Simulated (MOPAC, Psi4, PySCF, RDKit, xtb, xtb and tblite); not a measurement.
Conformational energy of SMILES CCc1cccc(C)c1 (C₉H₁₂). Scanned: dihedral C1–C2–C3–C4; all other coordinates were relaxed at GFN2-xTB. Points at φ and −φ are mirror images.

Geometry of the scan point at -15° (Å):
```
21

C      2.9230    -0.5940     0.5152
C      2.0541    -0.1306    -0.6476
C      0.6566     0.2988    -0.2792
C      0.0697     0.0081     0.9430
C     -1.2255     0.4206     1.2126
C     -1.9492     1.1225     0.2694
C     -1.3828     1.4233    -0.9648
C     -2.1645     2.1945    -1.9858
C     -0.0866     1.0071    -1.2193
H      3.9331    -0.7935     0.1631
H      2.9741     0.1725     1.2854
H      2.5342    -1.5090     0.9554
H      2.5477     0.7071    -1.1485
H      1.9802    -0.9404    -1.3815
H      0.6126    -0.5406     1.6960
H     -1.6711     0.1888     2.1695
H     -2.9589     1.4414     0.4857
H     -2.3120     3.2208    -1.6496
H     -3.1469     1.7483    -2.1316
H     -1.6448     2.2169    -2.9404
H      0.3641     1.2371    -2.1759
```

GFN2-xTB (xtb and tblite); MMFF94 // GFN2-xTB (RDKit); PBE/def2-SVP // GFN2-xTB (Psi4); PBE-D3(BJ)/def2-SVP // GFN2-xTB (Psi4); UFF // GFN2-xTB (RDKit); PM6, restricted, heats of formation // GFN2-xTB (MOPAC); PM3, restricted, heats of formation // GFN2-xTB (MOPAC); GFN1-xTB // GFN2-xTB (xtb); RKS-B3LYP/6-31G* = PySCF with restricted B3LYP/6-31G*, spherical d, density fitting // GFN2-xTB; RKS-B3LYP/6-311+G** = restricted B3LYP/6-311+G**, spherical d, density fitting // GFN2-xTB in PySCF; RHF/6-31G* = restricted Hartree-Fock/6-31G*, spherical d, density fitting // GFN2-xTB (PySCF).

Least-squares fit of E(φ) = a0 + Σ (a_n cos nφ + b_n sin nφ), n = 1 to 4, to the 24 scan points, in kJ/mol above the lowest point of each profile (levels whose profile four harmonics don't fit are not listed):

```json
[
 {"method": "GFN2-xTB", "a0": "3.41", "a1": "-0.04", "b1": "0.00", "a2": "2.99", "b2": "0.00", "a3": "-0.03", "b3": "0.00", "a4": "-0.65", "b4": "0.00", "rms of fit": "0.13"},
 {"method": "MMFF94", "a0": "3.00", "a1": "0.07", "b1": "0.00", "a2": "2.68", "b2": "0.00", "a3": "-0.11", "b3": "0.00", "a4": "-0.42", "b4": "0.00", "rms of fit": "0.10"},
 {"method": "PBE/def2-SVP", "a0": "1.89", "a1": "-0.10", "b1": "0.00", "a2": "1.31", "b2": "0.00", "a3": "-0.05", "b3": "0.00", "a4": "-0.81", "b4": "0.00", "rms of fit": "0.16"},
 {"method": "PBE-D3(BJ)/def2-SVP", "a0": "1.98", "a1": "-0.05", "b1": "0.00", "a2": "1.36", "b2": "0.00", "a3": "-0.04", "b3": "0.00", "a4": "-0.85", "b4": "0.00", "rms of fit": "0.16"},
 {"method": "UFF", "a0": "8.88", "a1": "0.24", "b1": "0.00", "a2": "8.66", "b2": "0.00", "a3": "-0.09", "b3": "0.00", "a4": "-0.56", "b4": "0.00", "rms of fit": "0.24"},
 {"method": "PM6", "a0": "1.66", "a1": "0.00", "b1": "0.00", "a2": "1.69", "b2": "0.00", "a3": "-0.06", "b3": "0.00", "a4": "-0.04", "b4": "0.00", "rms of fit": "0.03"},
 {"method": "PM3", "a0": "2.27", "a1": "0.07", "b1": "0.00", "a2": "2.41", "b2": "0.00", "a3": "-0.07", "b3": "0.00", "a4": "-0.14", "b4": "0.00", "rms of fit": "0.15"},
 {"method": "GFN1-xTB", "a0": "2.93", "a1": "0.03", "b1": "0.00", "a2": "2.85", "b2": "0.00", "a3": "-0.02", "b3": "0.00", "a4": "-0.23", "b4": "0.00", "rms of fit": "0.09"},
 {"method": "RKS-B3LYP/6-31G*", "a0": "2.58", "a1": "-0.10", "b1": "0.00", "a2": "2.39", "b2": "0.00", "a3": "-0.09", "b3": "0.00", "a4": "-0.45", "b4": "0.00", "rms of fit": "0.17"},
 {"method": "RKS-B3LYP/6-311+G**", "a0": "2.37", "a1": "-0.09", "b1": "0.00", "a2": "2.15", "b2": "0.00", "a3": "-0.12", "b3": "0.00", "a4": "-0.42", "b4": "0.00", "rms of fit": "0.14"},
 {"method": "RHF/6-31G*", "a0": "3.41", "a1": "-0.14", "b1": "0.00", "a2": "3.06", "b2": "0.00", "a3": "-0.19", "b3": "0.00", "a4": "-0.60", "b4": "0.00", "rms of fit": "0.16"}
]
```
